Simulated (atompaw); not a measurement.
# plutonium: PAW (atompaw) pseudisation with LDA (PW92), scalar-relativistic reference atom.

atompaw 4.2.0.5 was run on this input:

```
Pu 94
LDA-PW scalarrelativistic loggrid 2001 logderivrange -6 5 276
7 7 6 5 0 0
7 1 0
6 2 0
5 3 6
0 0 0
c
c
c
c
c
v
v
c
c
c
c
v
v
c
c
c
v
c
v
3
3.00 2.80 2.35 2.30
n
n
y
0.5
n
y
0.5
n
bloechl sinc
4 0 ultrasoft
PWSCFOUT
UPFDX 0.0125d0 UPFXMIN -7.d0 UPFZMESH 94.d0
END
```

Command:

```bash
atompaw < Pu.input > Pu.log
```

Output (summary file):

```
Completed calculations for Pu (AE)

 Exchange-correlation type: LDA, Perdew-Wang correlation

 Radial integration grid is logarithmic
 r0 =   7.3908065E-05 h =   6.9473581E-03   n =      2001 rmax =   8.0000000E+01

 Scalar relativistic calculation

 AEatom converged in  35 iterations
   nz     =  94.00
   delta  =       1.469767814485E-14

 All Electron Orbital energies:
  n  l      occupancy      energy
  1  0      2.0000000E+00 -8.9903681E+03
  2  0      2.0000000E+00 -1.6948496E+03
  3  0      2.0000000E+00 -4.3077122E+02
  4  0      2.0000000E+00 -1.1099552E+02
  5  0      2.0000000E+00 -2.4806798E+01
  6  0      2.0000000E+00 -3.6202720E+00
  7  0      2.0000000E+00 -2.9671989E-01
  2  1      6.0000000E+00 -1.3964727E+03
  3  1      6.0000000E+00 -3.4845151E+02
  4  1      6.0000000E+00 -8.4145290E+01
  5  1      6.0000000E+00 -1.6388566E+01
  6  1      6.0000000E+00 -1.6565842E+00
  7  1      0.0000000E+00 -7.5411981E-02
  3  2      1.0000000E+01 -2.7962622E+02
  4  2      1.0000000E+01 -5.8035427E+01
  5  2      1.0000000E+01 -7.7913455E+00
  6  2      0.0000000E+00 -1.0915510E-01
  4  3      1.4000000E+01 -3.0635886E+01
  5  3      6.0000000E+00 -1.5628100E-01

 Total energy
   Total                    :   -59112.90043363602308

 ---
 Completed calculations for Pu (SC)

 Exchange-correlation type: LDA, Perdew-Wang correlation

 Radial integration grid is logarithmic
 r0 =   7.3908065E-05 h =   6.9473581E-03   n =      2001 rmax =   8.0000000E+01

 Scalar relativistic calculation

 SCatom converged in   4 iterations
   nz     =  94.00
   delta  =       7.066298835975E-15

 Valence Electron Orbital energies:
  n  l      occupancy      energy
   6  0      2.0000000E+00 -3.6202720E+00
   7  0      2.0000000E+00 -2.9671989E-01
   6  1      6.0000000E+00 -1.6565842E+00
   7  1      0.0000000E+00 -7.5411982E-02
   6  2      0.0000000E+00 -1.0915510E-01
   5  3      6.0000000E+00 -1.5628100E-01

 Total energy
   Total                    :   -59112.90043366393365
   Valence                  :    -1070.59799524558002

 PAW parameters:
       lmax =            3
         rc =    3.0127401460094938
        irc =         1529
   rc_shape =    2.8105344652622199
    rc_vloc =    2.3624181313475194
    rc_core =    2.3136884743874284
   Vloc: Non norm-conserving form with l= 4;e=   0.0000E+00
   Projector type: Bloechl + Gram-Schmidt ortho.
   Sinc^2 compensation charge shape zeroed at   2.8105E+00

 Number of basis functions     8
 No.   n  nodes  l      Energy         Cp coeff         Occ
  1    6    5    0   -0.3620272E+01 -0.3186081E+01  0.2000000E+01
  2    7    6    0   -0.2967199E+00 -0.5777770E+01  0.2000000E+01
  3    6    4    1   -0.1656584E+01 -0.2694814E+01  0.6000000E+01
  4    7    5    1   -0.7541198E-01 -0.3815192E+01  0.0000000E+00
  5    6    3    2   -0.1091551E+00 -0.2858688E+01  0.0000000E+00
  6  999    4    2    0.5000000E+00  0.1105610E+02  0.0000000E+00
  7    5    1    3   -0.1562810E+00  0.6817847E+01  0.6000000E+01
  8  999    2    3    0.5000000E+00  0.1029237E+02  0.0000000E+00

 Eigenvalues of overlap operator (in the basis of projectors):
    1        2.14499332E-02
    2        1.51672786E-01
    3        4.90713654E-01
    4        1.33895113E+00
    5        1.67200816E+00
    6        2.87007502E+00
    7        8.04456888E+00
    8        1.52510585E+01

 Orbital leakage outside PAW augmentation regions
   orb  is_core?  %out_of_sphere
   1 0    T           0.00
   2 0    T           0.00
   3 0    T           0.00
   4 0    T           0.00
   5 0    T           0.00
   6 0    F           0.38
   7 0    F          77.36
   2 1    T           0.00
   3 1    T           0.00
   4 1    T          -0.00
   5 1    T           0.00
   6 1    F           3.95
   7 1    F          95.79
   3 2    T           0.00
   4 2    T           0.00
   5 2    T           0.00
   6 2    F          56.29
   4 3    T           0.00
   5 3    F           4.62

 Summary of PAW energies
   Total valence energy     :  -1070.59799038869437
   Smooth energy            :    -13.49969015086391
   One center               :  -1057.09830023783047
   Smooth kinetic           :     40.09488732711615
   Vloc energy              :    -36.16877818733175
   Smooth exch-corr         :    -19.65265686777851
   One-center xc            :   -933.16862075388849
```

The run took about 21 s on one core of a shared server CPU.
